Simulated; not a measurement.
Input (HF/def2-TZVP):

Input:
```yaml
crystal:
  periodic: [false, false, false]
  atoms:
    - {symbol: Hf, position_ang: [0.06899858, 0.13824976, 0.11353732]}
    - {symbol: O, position_ang: [0.79805456, -0.42960949, -1.41901862]}
    - {symbol: O, position_ang: [-1.41904176, -0.81463831, 0.39718275]}
basis:
  gaussian:
    orbitals: def2-TZVP
hamiltonian:
  xc: {name: HF}
relax: {f_tol: 0.003, max_steps: 100}
```

End of the output:

```
these checks for a lower state are left out or cut short: starts, cluster_reference, orbital_swaps, neighbouring_geometries, increment
integrals: 0.03 GiB planned
864 factors; their error is unknown
mean field: 0.18 GiB planned
mean field -5367.44843517 eV, -197.2500918052 hartree, gradient 2.1e-5 eV, S^2 0.000000; 0 other end points of the search recorded, 0 dependent functions left out
the calculation of the forces begins
reference -5367.44843517 eV, -197.2500918052 hartree; 14, 14 occupied and 88, 88 virtual orbitals, 864 factors
relax step   2: F+E_penalty+E_count = -5367.44843517 eV  Δ(F+E_penalty+E_count) = -4.590e-2 eV  max|allowed force component| = 6.959e-1 eV/Å  Δτ_max = 0.1133 Å  (48 SCF iters, accepted)
these checks for a lower state are left out or cut short: starts, cluster_reference, orbital_swaps, neighbouring_geometries, increment
integrals: 0.03 GiB planned
864 factors; their error is unknown
mean field: 0.18 GiB planned
mean field -5367.47985413 eV, -197.2512464306 hartree, gradient 2.3e-5 eV, S^2 0.000000; 0 other end points of the search recorded, 0 dependent functions left out
the calculation of the forces begins
reference -5367.47985413 eV, -197.2512464306 hartree; 14, 14 occupied and 88, 88 virtual orbitals, 864 factors
relax step   3: F+E_penalty+E_count = -5367.47985413 eV  Δ(F+E_penalty+E_count) = -3.142e-2 eV  max|allowed force component| = 1.944e-1 eV/Å  Δτ_max = 0.0433 Å  (40 SCF iters, accepted)
these checks for a lower state are left out or cut short: starts, cluster_reference, orbital_swaps, neighbouring_geometries, increment
integrals: 0.03 GiB planned
864 factors; their error is unknown
mean field: 0.18 GiB planned
mean field evaluation 64: about -5367.4815 eV, gradient 3.9e-1 eV
mean field -5367.48164801 eV, -197.2513123545 hartree, gradient 2.5e-5 eV, S^2 0.000000; 0 other end points of the search recorded, 0 dependent functions left out
the calculation of the forces begins
reference -5367.48164801 eV, -197.2513123545 hartree; 14, 14 occupied and 88, 88 virtual orbitals, 864 factors
relax step   4: F+E_penalty+E_count = -5367.48164801 eV  Δ(F+E_penalty+E_count) = -1.794e-3 eV  max|allowed force component| = 7.610e-2 eV/Å  Δτ_max = 0.0102 Å  (37 SCF iters, accepted)
these checks for a lower state are left out or cut short: starts, cluster_reference, orbital_swaps, neighbouring_geometries, increment
integrals: 0.03 GiB planned
864 factors; their error is unknown
mean field: 0.18 GiB planned
mean field -5367.48183339 eV, -197.2513191672 hartree, gradient 2.3e-5 eV, S^2 0.000000; 0 other end points of the search recorded, 0 dependent functions left out
the calculation of the forces begins
reference -5367.48183339 eV, -197.2513191672 hartree; 14, 14 occupied and 88, 88 virtual orbitals, 864 factors
relax step   5: F+E_penalty+E_count = -5367.48183339 eV  Δ(F+E_penalty+E_count) = -1.854e-4 eV  max|allowed force component| = 2.893e-4 eV/Å  Δτ_max = 0.0032 Å  (37 SCF iters, accepted)
integrals: 0.03 GiB planned
864 factors; their error is unknown
mean field: 0.18 GiB planned
mean field evaluation 96: about -5357.3468 eV, gradient 3.2e1 eV
mean field -5367.48183339 eV, -197.2513191672 hartree, gradient 2.2e-5 eV, S^2 0.000000; 1 other end points of the search recorded, 0 dependent functions left out
the calculation of the forces begins
reference -5367.48183339 eV, -197.2513191672 hartree; 14, 14 occupied and 88, 88 virtual orbitals, 864 factors
Total energy: -5367.48183339 eV, -197.2513191672 hartree
Atom 0 at     0.046287     0.092744     0.076166 Å, force    -0.000144    -0.000289    -0.000238 eV/Å
Atom 1 at     0.841595    -0.401268    -1.426698 Å, force    -0.000035     0.000126     0.000206 eV/Å
Atom 2 at    -1.439871    -0.797475     0.442233 Å, force     0.000179     0.000163     0.000031 eV/Å
Dipole moment:     0.697196     1.396944     1.147237 e Å
```
